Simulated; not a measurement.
Relaxation of a periodic cell of 63 atoms, Si (host Si, host structure diamond, one Si atom removed), to a largest force component of 0.03 eV/Å in at most 60 steps.

Level of theory: DFT PBE, scalar-relativistic, plane waves, PAW. Settings: PAW set soft_1, cutoff 420 eV, k mesh 1x1x1, gaussian smearing 0.05 eV, no spin polarisation.

```xyz
63
Lattice="10.8600 0.0000 0.0000 0.0000 10.8600 0.0000 0.0000 0.0000 10.8600" Properties=species:S:1:pos:R:3:forces:R:3
Si 5.450 -0.047 -0.036 -0.49 0.99 0.68
Si 6.773 1.336 1.383 0.53 -0.16 -0.37
Si 8.157 2.757 -0.009 0.64 -0.98 0.13
Si 9.483 4.105 1.347 0.20 0.15 0.11
Si 8.155 -0.009 2.772 -0.16 -0.25 -0.64
Si 9.480 1.330 4.103 0.29 0.31 -0.15
Si -0.009 0.009 -0.007 0.45 -0.23 0.20
Si 1.344 1.381 1.385 -0.25 -0.26 -0.42
Si 2.700 2.696 0.025 -0.30 0.09 -0.53
Si 4.041 4.020 1.333 0.25 0.79 0.48
Si 5.447 5.426 0.050 -0.21 -0.57 -0.85
Si 6.811 6.774 1.319 0.04 0.25 0.57
Si 8.203 8.107 -0.024 -0.31 0.34 0.32
Si 9.515 9.506 1.353 0.13 -0.12 0.31
Si 2.696 0.018 2.696 0.24 -0.24 0.41
Si 4.105 1.322 4.105 -0.64 0.75 -0.48
Si 5.439 2.703 2.669 -0.28 0.05 0.61
Si 6.794 4.053 4.077 -0.32 -0.13 0.14
Si 8.148 5.435 2.760 0.02 0.15 -0.57
Si 9.495 6.826 4.046 0.26 -0.30 0.70
Si 5.397 0.003 5.441 0.72 -0.85 0.15
Si 6.836 1.276 6.800 -0.80 0.59 -0.11
Si 8.134 2.678 5.437 0.06 0.30 0.15
Si 9.487 4.079 6.788 0.20 0.01 -0.21
Si 8.126 -0.050 8.154 0.23 -0.12 0.52
Si 9.525 1.300 9.472 -0.44 0.69 0.24
Si 1.354 6.765 1.362 0.12 -0.15 0.24
Si 2.715 8.115 -0.043 -0.02 0.10 0.46
Si 4.114 9.526 1.377 -0.99 -0.01 -0.64
Si -0.043 2.718 2.689 0.21 0.32 0.37
Si 1.376 4.060 4.080 -0.72 -0.03 0.01
Si 2.732 5.412 2.792 -0.23 -0.33 -1.16
Si 4.093 6.743 4.059 -0.05 1.14 0.27
Si 5.397 8.161 2.657 0.76 -0.67 0.57
Si 6.808 9.447 4.073 -0.87 0.50 -0.02
Si 0.001 -0.013 5.428 0.26 0.33 0.00
Si 1.366 1.381 6.779 -0.07 -0.36 -0.16
Si 2.695 2.736 5.451 0.49 -0.35 -0.43
Si 4.062 4.110 6.737 0.45 -0.90 0.62
Si 5.421 5.458 5.450 0.51 -0.25 -0.40
Si 6.790 6.787 6.789 -0.15 0.22 0.28
Si 8.112 8.138 5.438 0.75 0.06 0.16
Si 9.513 9.541 6.793 -0.40 -0.79 -0.20
Si 2.692 -0.004 8.110 0.34 0.10 0.36
Si 4.093 1.373 9.475 -0.70 -0.69 0.40
Si 5.426 2.657 8.167 0.56 0.91 -0.86
Si 6.849 4.023 9.512 -1.13 0.72 -0.24
Si 8.142 5.438 8.147 0.23 -0.18 0.27
Si 9.530 6.795 9.502 0.07 -0.59 -0.19
Si 0.058 8.159 2.781 -1.06 -0.60 -1.56
Si 1.317 9.486 4.038 1.19 0.79 0.85
Si 0.025 5.455 5.442 -0.38 -0.17 -0.28
Si 1.350 6.812 6.804 0.74 -0.39 -0.27
Si 2.734 8.195 5.437 -0.52 -0.98 -0.69
Si 4.047 9.451 6.788 0.25 1.11 -0.02
Si 0.001 2.700 8.121 -0.44 0.12 0.13
Si 1.350 4.027 9.462 0.30 0.19 0.21
Si 2.769 5.404 8.143 -1.08 0.11 -0.05
Si 4.051 6.741 9.484 0.92 0.44 0.30
Si 5.431 8.197 8.119 -0.17 -1.01 0.45
Si 6.726 9.496 9.537 1.11 -0.62 -0.60
Si -0.018 8.092 8.112 0.22 0.86 0.59
Si 1.375 9.503 9.498 -0.52 -0.21 -0.11
```

**Question.** Where does it end, and by what steps?

**Answer.** It converged. The force dipped under the threshold on the way, but the program's further checks kept it going. Limits of this set-up: coarse k mesh, no spin, though dangling bonds at a vacancy may carry it. After 9 steps the energy has fallen by 1.352 eV; Si4 moved furthest, 0.43 Å.

```json
{"step": "0", "energy less start (eV)": "0.0000", "largest force component (eV/Å)": "1.565", "accepted": "yes"}
{"step": "1", "energy less start (eV)": "-1.1253", "largest force component (eV/Å)": "0.397", "accepted": "yes"}
{"step": "2", "energy less start (eV)": "-1.2279", "largest force component (eV/Å)": "0.138", "accepted": "yes"}
{"step": "3", "energy less start (eV)": "-1.2282", "largest force component (eV/Å)": "0.096", "accepted": "yes"}
{"step": "4", "energy less start (eV)": "-1.3173", "largest force component (eV/Å)": "0.160", "accepted": "yes"}
{"step": "5", "energy less start (eV)": "-1.3343", "largest force component (eV/Å)": "0.129", "accepted": "yes"}
{"step": "6", "energy less start (eV)": "-1.3505", "largest force component (eV/Å)": "0.063", "accepted": "yes"}
{"step": "7", "energy less start (eV)": "-1.3268", "largest force component (eV/Å)": "0.204", "accepted": "no"}
{"step": "8", "energy less start (eV)": "-1.3522", "largest force component (eV/Å)": "0.011", "accepted": "yes"}
{"step": "9", "energy less start (eV)": "-1.3524", "largest force component (eV/Å)": "0.005", "accepted": "yes"}
```

```xyz
63
Lattice="10.8600 0.0000 0.0000 0.0000 10.8600 0.0000 0.0000 0.0000 10.8600" Properties=species:S:1:pos:R:3
Si 5.432 -0.009 -0.003
Si 6.851 1.411 1.331
Si 8.328 2.888 0.062
Si 9.814 4.374 1.396
Si 8.147 -0.022 2.672
Si 9.491 1.342 4.032
Si 0.001 -0.009 0.002
Si 1.347 1.391 1.336
Si 2.588 2.835 -0.046
Si 4.033 4.075 1.337
Si 5.431 5.421 0.002
Si 6.830 6.768 1.336
Si 8.275 8.008 -0.046
Si 9.516 9.452 1.337
Si 2.716 0.006 2.672
Si 4.084 1.339 4.055
Si 5.418 2.706 2.673
Si 6.782 4.051 4.032
Si 8.187 5.447 2.738
Si 9.462 6.821 4.147
Si 5.431 -0.009 5.431
Si 6.785 1.345 6.800
Si 8.118 2.678 5.392
Si 9.476 4.035 6.735
Si 8.150 0.023 8.189
Si 9.521 1.403 9.534
Si 1.049 6.469 1.396
Si 2.535 7.955 0.063
Si 4.012 9.432 1.331
Si 0.027 2.747 2.738
Si 1.401 4.022 4.147
Si 2.676 5.397 2.738
Si 4.081 6.792 4.032
Si 5.446 8.137 2.673
Si 6.780 9.504 4.055
Si 0.002 -0.008 5.410
Si 1.372 1.313 6.811
Si 2.762 2.662 5.483
Si 4.111 4.051 6.811
Si 5.432 5.422 5.410
Si 6.753 6.793 6.811
Si 8.102 8.181 5.483
Si 9.491 9.530 6.811
Si 2.713 -0.040 8.189
Si 4.031 1.392 9.513
Si 5.463 2.710 8.190
Si 6.844 4.081 9.534
Si 8.164 5.414 8.113
Si 9.697 6.586 9.450
Si -0.023 8.096 2.739
Si 1.373 9.501 4.032
Si 0.002 5.421 5.431
Si 1.387 6.808 6.735
Si 2.746 8.165 5.392
Si 4.078 9.498 6.800
Si -0.006 2.724 8.114
Si 1.166 4.257 9.450
Si 2.699 5.429 8.113
Si 4.019 6.762 9.534
Si 5.400 8.132 8.190
Si 6.832 9.451 9.513
Si 0.009 8.119 8.114
Si 1.342 9.440 9.534
```

Time of the run: 72 s on 4 threads of Arm Neoverse N1, on a shared host, peak memory 1 GiB.
